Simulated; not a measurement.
The numbers below are computed, except where a source is named.
Initial-state core-level shifts of neutral uranium when its valence configuration changes from [Rn] 5f3 6d1 7s2. Code: a radial shooting solver on a logarithmic mesh with Libxc functionals. Model: scalar-relativistic Kohn-Sham, BLYP, spin-unpolarised, spherical densities, finite nucleus; Fermi nuclear charge, rms radius 5.8571 fm. Shifts are changes of the shell-averaged eigenvalues in eV (positive: less bound); the change of the density at the nucleus, which sets a Mossbauer isomer shift, is in e/bohr^3, on a base of 6.769e+06.

| valence | 2s | 3s | 4s | 4d | density at nucleus |
|---|---|---|---|---|---|
| 5f2 6d2 7s2 | -4.468 | -4.803 | -4.742 | -4.726 | +112.5 |
| 5f3 6d2 7s1 | +0.759 | +0.742 | +0.740 | +0.741 | -156.1 |
| 5f3 6d0.5 7s2 7p0.5 | -1.201 | -1.189 | -1.188 | -1.189 | +24.6 |
| 5f2 6d2 7s1 7p1 | -5.864 | -6.200 | -6.141 | -6.125 | -35.8 |
| 5f2 6d1 7s2 7p1 | -7.134 | -7.450 | -7.382 | -7.367 | +169.5 |
| 5f3.5 6d0.5 7s2 | +1.971 | +2.107 | +2.088 | +2.083 | -49.4 |
| 5f3 7s2 7p1 | -2.451 | -2.424 | -2.421 | -2.423 | +50.9 |
| 5f4 7s2 | +3.653 | +3.900 | +3.869 | +3.861 | -91.4 |
| 5f3 6d1 7s1 7p1 | -1.381 | -1.377 | -1.379 | -1.379 | -133.4 |

Time and hardware: 10 timed runs behind this needed 0.22 to 0.34 s of wall time each (median 0.24 s), on one thread (processor not recorded).
